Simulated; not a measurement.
Rn3+, 83 electrons, occupied as [Hg] 6p3. Method: scalar-relativistic Kohn-Sham, PBE, spin-unpolarised, spherical densities, finite nucleus; Fermi nuclear charge, rms radius 5.6915 fm; computed with a radial shooting solver on a logarithmic mesh with Libxc functionals.

Unscreened Slater integrals over Kohn-Sham orbitals (hartree).

integral,value
"F0(6p,6p)",0.41641
"F2(6p,6p)",0.22933
"F0(6p,6s)",0.45282
"G1(6p,6s)",0.28580
"F0(6p,5d)",0.50622
"F2(6p,5d)",0.16958
"G1(6p,5d)",0.057645
"G3(6p,5d)",0.052480
"F0(6p,5p)",0.51939
"F2(6p,5p)",0.13884
"G0(6p,5p)",0.024149
"G2(6p,5p)",0.033144
"F0(6s,6s)",0.50656
"F0(6s,5d)",0.59556
"G2(6s,5d)",0.11427
"F0(6s,5p)",0.61660
"G1(6s,5p)",0.051841
"F0(5d,5d)",0.84215
"F2(5d,5d)",0.44543
"F4(5d,5d)",0.30085
"F0(5d,5p)",0.92093
"F2(5d,5p)",0.47571
"G1(5d,5p)",0.58724
"G3(5d,5p)",0.36835
"F0(5p,5p)",1.0325
"F2(5p,5p)",0.55802

Derived for the open shells (J is the average intra-shell exchange parameter used in DFT+U). 6p: J = F2/5 = 0.04587 hartree.

Time and hardware: the calculation behind this needed 0.17 s (wall time) on one thread (processor not recorded).
